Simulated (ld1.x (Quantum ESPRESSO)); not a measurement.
**Cutoff test, Rn (Z = 86), TM**

```json
{"Element": "radon", "Generator": "ld1.x (Quantum ESPRESSO) 7.5", "Type": "norm-conserving Troullier–Martins (Kleinman–Bylander form)", "Functional": "PBE", "Relativity": "scalar-relativistic", "Frozen core": "[Xe] 4f14", "Valence charge": "18", "Reference configuration": "5d10 6s2 6p4 (charge +2)", "Partial waves": "6s (bound): rc 1.50 bohr; 5d (bound): rc 1.35 bohr; 6p (bound): rc 1.95 bohr", "Local potential": "the p channel", "Core correction": "a·sin(br)/r model core, default radius (core density twice the valence density)"}
```

The pseudo-atom Hamiltonian at the reference potential is diagonalised in spherical Bessel functions j_l(qr) that vanish at 20 bohr, with q² up to the cutoff. All-electron valence levels (Ry): 6s -2.9792, 5d -4.8559, 6p -1.8341.

Task: How do the lowest levels (Ry) of each channel move with the cutoff, and are there ghosts?

Result:

```tsv
cutoff (Ry)	s #1	s #2	d #1	d #2	p #1	f #1	f #2	Σ f·Δε (mRy)
8	-2.8462	-0.8383	-1.3952	-0.4524	-1.7891	-0.3445	-0.1892	35053.8
12	-2.9065	-0.8559	-1.7972	-0.5248	-1.8190	-0.3454	-0.1897	30793.4
18	-2.9130	-0.8576	-2.7241	-0.6351	-1.8318	-0.3455	-0.1897	21460.8
25	-2.9387	-0.8612	-3.6496	-0.6933	-1.8323	-0.3457	-0.1898	12152.3
35	-2.9685	-0.8663	-4.5435	-0.7235	-1.8339	-0.3457	-0.1898	3147.3
50	-2.9717	-0.8668	-4.8375	-0.7304	-1.8340	-0.3458	-0.1898	199.9
60	-2.9753	-0.8674	-4.8535	-0.7309	-1.8341	-0.3458	-0.1898	33.1
80	-2.9779	-0.8677	-4.8552	-0.7310	-1.8341	-0.3458	-0.1898	10.0
100	-2.9783	-0.8678	-4.8557	-0.7310	-1.8341	-0.3458	-0.1898	4.4
120	-2.9789	-0.8679	-4.8560	-0.7310	-1.8341	-0.3458	-0.1898	0.8
160	-2.9791	-0.8679	-4.8560	-0.7310	-1.8341	-0.3458	-0.1898	0.2
400	-2.9792	-0.8679	-4.8560	-0.7310	-1.8341	-0.3458	-0.1898	0.0
```

Result: no extra level below or beside the all-electron valence levels (s, d, p, f tested); 10 mRy is reached at 80 Ry and 1 mRy at 120 Ry.

Its largest configuration-test error is -439 meV.

Timing: the run behind this needed 2.2 s (wall time) on one thread (processor not recorded).
